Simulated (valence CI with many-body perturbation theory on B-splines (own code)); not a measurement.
**Og⁴⁷⁺: calculated level list**

Computed by configuration interaction combined with many-body perturbation theory (CI+MBPT): three valence electrons over a frozen Dirac-Fock core [Xe] 4f14, radial functions for each j: 7 s, 7 p, 8 d, 6 f, 4 g, 1 h, with the one-electron correlation potential Σ1, the two-electron term Σ2, the three-electron term Σ3, Breit, model QED; selected CI, second order for the rest, scaled by the run's own slope (own B-spline code, finite nucleus).

The last digits are not significant, and no measured levels were compared; by estimate large intervals hold to a few tenths of a per cent, small ones and those within an open d or f shell to about a per cent. Excitations out of the core, of the other parity, are not computed and may begin above about 149 eV (a cautious bound); beyond it only levels of the ground parity were kept, without lifetimes. The start configuration was taken from a lighter ion of the sequence.

Levels 1 to 19 of 19, with energies above the lowest level, (5d3/2^3) J=3/2. "Leading %" is the weight of the configuration and term that name the level; weights of strongly mixed levels are sums over their largest components and can fall short. In the jj column 3d3/2^4 stands for four electrons in 3d with j = 3/2.

| No. | Configuration | Term | J | E (cm⁻¹) | Leading % | Leading jj | g |
| --- | --- | --- | --- | --- | --- | --- | --- |
| 1 | 5d³ | ²D | 3/2 | 0 | 43 | 5d3/2^3 (100 %) | 0.764 |
| 2 | 5d³ | ⁴F | 5/2 | 427300 | 78 | 5d3/2^2 5d5/2 (100 %) | 1.065 |
| 3 | 5d³ | ⁴P | 3/2 | 441800 | 38 | 5d3/2^2 5d5/2 (100 %) | 1.154 |
| 4 | 5d³ | ⁴P | 1/2 | 458160 | 55 | 5d3/2^2 5d5/2 (100 %) | 1.772 |
| 5 | 5d³ | ²H | 9/2 | 458180 | 50 | 5d3/2^2 5d5/2 (100 %) | 1.025 |
| 6 | 5d³ | ²G | 7/2 | 459350 | 51 | 5d3/2^2 5d5/2 (99 %) | 1.033 |
| 7 | 5d³ | ²D | 5/2 | 527430 | 52 | 5d3/2^2 5d5/2 (99 %) | 1.201 |
| 8 | 5d³ | ⁴F | 7/2 | 879810 | 73 | 5d3/2 5d5/2^2 (100 %) | 1.146 |
| 9 | 5d³ | ⁴F | 9/2 | 896380 | 47 | 5d3/2 5d5/2^2 (100 %) | 1.132 |
| 10 | 5d³ | ⁴P | 3/2 | 906720 | 40 | 5d3/2 5d5/2^2 (100 %) | 1.096 |
| 11 | 5d³ | ²P | 1/2 | 915430 | 55 | 5d3/2 5d5/2^2 (100 %) | 1.555 |
| 12 | 5d³ | ⁴P | 5/2 | 915720 | 50 | 5d3/2 5d5/2^2 (99 %) | 1.344 |
| 13 | 5d³ | ²H | 11/2 | 923570 | 100 | 5d3/2 5d5/2^2 (100 %) | 1.086 |
| 14 | 5d³ | ²F | 7/2 | 945630 | 73 | 5d3/2 5d5/2^2 (100 %) | 1.076 |
| 15 | 5d³ | ²F | 5/2 | 946860 | 45 | 5d3/2 5d5/2^2 (99 %) | 1.070 |
| 16 | 5d³ | ²D | 3/2 | 1004100 | 85 | 5d3/2 5d5/2^2 (99 %) | 0.848 |
| 17 | 5d³ | ²G | 9/2 | 1349000 | 46 | 5d5/2^3 (100 %) | 1.182 |
| 18 | 5d³ | ²P | 3/2 | 1383900 | 46 | 5d5/2^3 (99 %) | 1.178 |
| 19 | 5d³ | ²D | 5/2 | 1412400 | 57 | 5d5/2^3 (99 %) | 1.182 |

The ionisation energy to 5d² ³F2 of the next ion comes out as 1932.6 eV. All 19 levels together are meant to be complete up to 1204500 cm⁻¹.

The calculation behind this took 43 s on one thread of Intel Xeon at 2.3 GHz. The host was shared, so the time is rough.
